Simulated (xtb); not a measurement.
xtb input (GFN-FF):

```bash
xtb mol.xyz --gfnff --opt tight --chrg 0 --uhf 0
```
mol.xyz:
```
3

Li    -0.00000000    -0.00000000    -1.86756739
C      0.00000000     0.00000000     1.06166983
N     -0.00000000    -0.00000000    -0.10961669
```

Output:

```
           -------------------------------------------------
          |                Calculation Setup                |
           -------------------------------------------------

          ==================== Thresholds ====================
          CN  :   150.00000
          rep :   500.00000
          disp:  2500.00000
          HB1 :   250.00000
          HB2 :   450.00000

          Pauling EN used:
          Z : 3  EN :  0.98
          Z : 6  EN :  2.55
          Z : 7  EN :  3.04
          electric field strengths (au): 0.000

           -------------------------------------------------
          |           Force Field Initialization            |
           -------------------------------------------------

          distances ...
          ----------------------------------------
          generating topology and atomic info file ...
          pair mat ...
          computing topology distances matrix with Floyd-Warshall algo ...
          making topology EEQ charges ...
          #fragments for EEQ constrain: 1
          ----------------------------------------
          generating topology and atomic info file ...
          pair mat ...
          computing topology distances matrix with Floyd-Warshall algo ...
          making topology EEQ charges ...
          #fragments for EEQ constrain: 1
          rings ...
          # BATM   0
          # H in HB   0
          doing iterative Hueckel for 1 subsystem(s) ...

  atom   neighbors  erfCN metchar sp-hybrid imet pi  qest     coordinates
    1  Li      1    1.07   0.33         0    1    0   0.289   -0.000000   -0.000000   -3.529191
    2  C       1    1.07   0.00         1    0    1   0.006    0.000000    0.000000    2.006265
    3  N       2    1.92   0.00         1    0    1  -0.296   -0.000000   -0.000000   -0.207146

          #atoms :   3
          #bonds :   2
          #angl  :   1
          #tors  :   0
          #nmol  :   1
          #optfrag :   1
           -------------------------------------------------
          |                   G F N - F F                   |
          |          A general generic force-field          |
          |                  Version 1.0.3                  |
           -------------------------------------------------
          Number of HB bonds (bound hydrogen)     0
          Number of HB bonds (unbound hydrogen)   0
          Number of XB bonds                      0

 E+G (total)                   0 d,  0 h,  0 min,  0.000 sec
[...]
   gradient norm :     0.0002602 Eh/α   predicted    -0.5717318E-07 (  35.88%)
   displ. norm   :     0.0002078 α      lambda       -0.2307677E-07
   maximum displ.:     0.0001851 α      in ANC's #1, #4, #3, ...

   *** GEOMETRY OPTIMIZATION CONVERGED AFTER 6 ITERATIONS ***

------------------------------------------------------------------------
 total energy gain   :        -0.0012072 Eh       -0.7576 kcal/mol
 total RMSD          :         0.0639728 a0        0.0339 Å
 total power (kW/mol):        -0.5282659 (step)-3538.1152 (real)
------------------------------------------------------------------------

 ANCopt (total)                0 d,  0 h,  0 min,  0.001 sec
 optimizer setup                ...        0 min,  0.000 sec (  9.767%)
 model hessian                  ...        0 min,  0.000 sec (  3.386%)
 ANC generation                 ...        0 min,  0.000 sec (  9.226%)
 coordinate transformation      ...        0 min,  0.000 sec (  2.628%)
 single point calculation       ...        0 min,  0.000 sec ( 14.274%)
 optimization log               ...        0 min,  0.000 sec ( 12.987%)
 hessian update                 ...        0 min,  0.000 sec (  1.202%)
 rational function              ...        0 min,  0.000 sec ( 24.771%)

================
 final structure:
================
3
 xtb: 6.7.1
Li          -0.00000000053728       -0.00000000521379       -1.91424910609024
C           -0.00000000080307       -0.00000000779295        1.07581021624139
N            0.00000000134035        0.00000001300674       -0.07707536015115

 Bond Distances (Angstroems)
 ---------------------------
Li1-N3=1.8372        C2-N3=1.1529         N3-Li1=1.8372        N3-C2=1.1529
 N  Li Rav=1.8372 sigma=0.0000  Rmin=1.8372  Rmax=1.8372     1
 N  C  Rav=1.1529 sigma=0.0000  Rmin=1.1529  Rmax=1.1529     1

 selected bond angles (degree)
 --------------------
C2-N3-Li1=180.00

 selected dihedral angles (degree)
 ---------------------------------

           -------------------------------------------------
          |                Final Singlepoint                |
           -------------------------------------------------
         :::::::::::::::::::::::::::::::::::::::::::::::::::::
         ::                     SUMMARY                     ::
         :::::::::::::::::::::::::::::::::::::::::::::::::::::
         :: total energy              -0.615397749102 Eh    ::
         :: gradient norm              0.000260161730 Eh/a0 ::
         ::.................................................::
         :: bond energy               -0.544052090642 Eh    ::
         :: angle energy               0.000000000000 Eh    ::
         :: torsion energy             0.000000000000 Eh    ::
         :: repulsion energy           0.030547476706 Eh    ::
         :: electrostat energy        -0.101213104267 Eh    ::
         :: dispersion energy         -0.000680030900 Eh    ::
         :: HB energy                  0.000000000000 Eh    ::
         :: XB energy                  0.000000000000 Eh    ::
         :: bonded atm energy          0.000000000000 Eh    ::
         :: external energy            0.000000000000 Eh    ::
         :: add. restraining           0.000000000000 Eh    ::
         :: total charge               0.000000000000 e     ::
         :::::::::::::::::::::::::::::::::::::::::::::::::::::

           -------------------------------------------------
          |                Property Printout                |
           -------------------------------------------------

molecular dipole:
                 x           y           z       tot (Debye)
 q only:       -0.000      -0.000      -1.017       2.585
           -------------------------------------------------
          |                Geometry Summary                 |
           -------------------------------------------------

      molecular mass/u    :       32.9574757
   center of mass at/Å    :        0.0000000       0.0000000      -0.0437915
  moments of inertia/u·Å² :        0.3190502E-14   0.3935157E+02   0.3935157E+02
rotational constants/cm⁻¹ :        0.5283693E+16   0.4283852E+00   0.4283852E+00

 * 2 selected distances

     #   Z          #   Z                                           value/Å
     1   3 Li       3   7 N                                       1.8371739 (max)
     2   6 C        3   7 N                                       1.1528857 (min)

 * 2 distinct bonds (by element types)

   Z      Z             #   av. dist./Å        max./Å        min./Å
   3 Li   7 N           1     1.8371739     1.8371739     1.8371739
   6 C    7 N           1     1.1528857     1.1528857     1.1528857

optimized geometry written to: xtbopt.xyz

           -------------------------------------------------
          | TOTAL ENERGY               -0.615397749102 Eh   |
          | GRADIENT NORM               0.000260161730 Eh/α |
           -------------------------------------------------
########################################################################
[WARNING] Runtime exception occurred
-1- gfnff_setup: Could not read topology file.
########################################################################

------------------------------------------------------------------------
------------------------------------------------------------------------
 total:
 SCF:
Note: The following floating-point exceptions are signalling: IEEE_UNDERFLOW_FLAG IEEE_DENORMAL
normal termination of xtb
 ANC optimizer:
```
